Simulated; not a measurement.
Born–Oppenheimer molecular dynamics of GeH2 (3 atoms, charge 0, multiplicity 1). It starts from a relaxed structure.

These are results of RKS B3LYP/def2-SVP, not measurements.

```
ensemble        : NVT, Langevin thermostat
time step       : 0.5 fs
steps asked     : 300
set temperature : 1000 K
friction        : 0.05 /fs
seed            : 351012
```

Frames 10 fs apart, positions in Å, forces in eV/Å.

Velocities at 30.0 fs (Å/ps):

```
Ge -4.51 2.68 4.17
H -37.67 -2.98 16.87
H 3.14 70.30 24.33
```

```xyz
3
Properties=species:S:1:pos:R:3:forces:R:3 time_fs=30.0 energy_less_start_eV=0.087 T=1413
Ge -0.619 0.463 -0.316 0.11 -0.36 0.29
H -0.091 0.644 1.252 -0.21 -0.40 -0.64
H -0.606 -1.206 -0.386 0.10 0.76 0.34
3
Properties=species:S:1:pos:R:3:forces:R:3 time_fs=40.0 energy_less_start_eV=0.219 T=959
Ge -0.659 0.520 -0.288 0.00 -1.30 0.27
H -0.166 0.315 1.196 0.24 0.72 0.54
H -0.689 -1.135 -0.009 -0.23 0.58 -0.81
3
Properties=species:S:1:pos:R:3:forces:R:3 time_fs=50.0 energy_less_start_eV=0.038 T=2105
Ge -0.686 0.584 -0.271 -0.12 -0.78 -0.28
H -0.121 0.756 1.199 0.10 -0.06 0.26
H -0.678 -1.090 -0.160 0.03 0.85 0.02
3
Properties=species:S:1:pos:R:3:forces:R:3 time_fs=60.0 energy_less_start_eV=0.246 T=604
Ge -0.685 0.624 -0.280 -0.30 -0.79 -1.55
H -0.287 0.933 1.187 0.38 -0.46 0.83
H -0.339 -1.060 -0.504 -0.08 1.25 0.72
3
Properties=species:S:1:pos:R:3:forces:R:3 time_fs=70.0 energy_less_start_eV=0.028 T=1266
Ge -0.667 0.632 -0.308 0.02 0.26 0.52
H -0.280 0.698 1.275 -0.16 0.20 -0.29
H -0.041 -0.810 -0.281 0.14 -0.46 -0.22
3
Properties=species:S:1:pos:R:3:forces:R:3 time_fs=80.0 energy_less_start_eV=0.178 T=393
Ge -0.649 0.623 -0.344 0.92 -1.22 0.55
H -0.264 0.585 1.217 -0.32 0.53 0.11
H 0.301 -0.784 -0.203 -0.60 0.69 -0.66
3
Properties=species:S:1:pos:R:3:forces:R:3 time_fs=90.0 energy_less_start_eV=0.114 T=1001
Ge -0.678 0.600 -0.383 -0.68 0.94 0.98
H -0.786 0.677 1.331 0.19 -0.22 -1.19
H 0.196 -0.674 -0.421 0.48 -0.72 0.21
3
Properties=species:S:1:pos:R:3:forces:R:3 time_fs=100.0 energy_less_start_eV=0.014 T=671
Ge -0.713 0.574 -0.412 -0.12 0.01 0.33
H -1.167 0.414 1.159 0.20 -0.06 -0.45
H 0.152 -0.783 -0.400 -0.07 0.05 0.12
3
Properties=species:S:1:pos:R:3:forces:R:3 time_fs=110.0 energy_less_start_eV=0.194 T=823
Ge -0.740 0.560 -0.407 0.48 -1.25 0.64
H -1.403 0.166 1.100 0.48 0.08 -0.85
H 0.307 -0.859 -0.476 -0.96 1.17 0.21
3
Properties=species:S:1:pos:R:3:forces:R:3 time_fs=120.0 energy_less_start_eV=0.163 T=681
Ge -0.790 0.549 -0.395 -1.12 1.38 0.42
H -1.614 0.189 1.023 0.67 -0.24 -0.72
H 0.086 -0.689 -0.597 0.45 -1.14 0.30
3
Properties=species:S:1:pos:R:3:forces:R:3 time_fs=130.0 energy_less_start_eV=0.076 T=1023
Ge -0.852 0.560 -0.411 0.59 -1.02 -0.04
H -1.591 0.120 0.911 -0.34 0.15 0.34
H -0.107 -0.951 -0.281 -0.25 0.87 -0.31
3
Properties=species:S:1:pos:R:3:forces:R:3 time_fs=140.0 energy_less_start_eV=0.086 T=958
Ge -0.917 0.494 -0.429 0.22 0.25 -0.42
H -1.637 -0.062 0.821 -0.63 0.08 0.80
H -0.324 -0.965 -0.457 0.41 -0.33 -0.38
```

Of the whole run (150 fs, mean temperature of the second half 824 K): The mean temperature of the second half is 18 % below the set value. A run of 0.15 ps of so small a system gives no equilibrium averages.

Time of the run: 2.4 min on 1 thread of Arm Neoverse V1 (shared host), peak memory 0.08 GiB.
